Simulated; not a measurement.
C2H5BCl2O. Total charge 0; spin multiplicity 1. The bonds changed during the relaxation, so this is another structure than the one it started from.

```xyz
11

C     0.487    1.520   -0.269
B    -0.530    0.380    0.141
C     0.018   -1.099    0.268
O    -0.540   -1.980    1.023
Cl   -1.521   -0.332   -1.381
Cl    1.383   -1.670   -0.594
H     1.145    1.242   -1.098
H     1.117    1.805    0.580
H    -0.061    2.416   -0.572
H    -1.312    0.588    1.030
H    -0.187   -2.872    0.872
```

Problem. What are the harmonic wavenumbers in cm⁻¹ at PBE0-D4/def2-TZVP (finite differences of forces, unscaled)? (Best estimate.)

Solution. The program gave: 106, 121, 172, 198, 239, 410, 454, 508, 547, 599, 663, 806, 844, 964, 971, 1016, 1155, 1316, 1334, 1457, 1468, 1471, 2562, 3036, 3106, 3121, 3720.

Problem. Is this a minimum?

Solution. Yes, all 27 modes are real.

Problem. Give the ideal-gas thermochemistry at 298.15 K and 1 bar (rigid rotor, harmonic oscillator; point group C1, symmetry number 1).

Solution. Zero-point energy 193.6 kJ/mol; H(298) − E = 215.8 kJ/mol; entropy 359.8 J/(mol·K), of which translation 169.2, rotation 118.1, vibration 72.5; G(298) − E = 108.5 kJ/mol.

Problem. And at 400, 500, 600, 800 and 1000 K?

Solution. 
| T (K) | H − E (kJ/mol) | S (J/mol/K) | G − E (kJ/mol) |
| --- | --- | --- | --- |
| 400 | 228.7 | 397.0 | 69.9 |
| 500 | 243.4 | 429.8 | 28.5 |
| 600 | 259.7 | 459.4 | -16.0 |
| 800 | 295.8 | 511.1 | -113.2 |
| 1000 | 335.3 | 555.2 | -219.9 |

Problem. Rotational constants (cm⁻¹)?

Solution. 0.08953, 0.05774, 0.04969.

Wall-clock times of runs on this molecule (11 atoms): PBE0-D4/def2-TZVP relaxation, 41 s; PBE0-D4/def2-TZVP vibrational analysis, 3.1 min. They ran on 4 threads of AMD EPYC 7B13. The hosts were shared, and the program was a development build.
